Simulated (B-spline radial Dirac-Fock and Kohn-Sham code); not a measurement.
# Form factor and incoherent scattering function of Yb⁵⁺

System: Yb⁵⁺, [Kr] 4d10 4f12 5s2 5p5.

Calculated with an atomic code on a B-spline grid, using Dirac-Fock densities. f₀ is the Fourier transform of the spherical electron density, S the Waller-Hartree incoherent function, and s = sin θ/λ. The electron scattering factor follows from the Mott-Bethe formula f_e = 0.023934 Å⁻¹·(Z − f₀)/s².

```
s (Å⁻¹)      f₀       S  f_e (Å)
      0  65.000   0.000        –
   0.06  64.305   0.719   37.863
   0.07  64.059   0.968   29.021
   0.09  63.463   1.558   19.316
   0.11  62.738   2.252   14.364
   0.14  61.437   3.440   10.457
   0.17  59.920   4.740    8.348
    0.2  58.238   6.092    7.038
   0.25  55.198   8.343    5.668
    0.3  52.037  10.508    4.777
   0.37  47.696  13.341    3.899
   0.45  43.127  16.293    3.176
   0.56  37.700  19.880    2.465
   0.68  32.791  23.288    1.926
   0.83  27.826  27.053    1.465
   1.01  23.286  31.042    1.096
   1.24  19.331  35.513    0.789
   1.52  16.372  40.143    0.556
   1.85  14.014  44.376    0.392
   2.26  11.493  48.102    0.274
   2.77   8.771  51.344    0.191
   3.38   6.568  54.152    0.133
   4.14   5.181  56.689    0.091
```

f₀ starts at the number of electrons, 65, and has fallen to half at s ≈ 0.69 Å⁻¹. The sum of ⟨r²⟩ over the electrons is 26.57 bohr². For an ion f_e diverges as s goes to zero, because of the net charge.
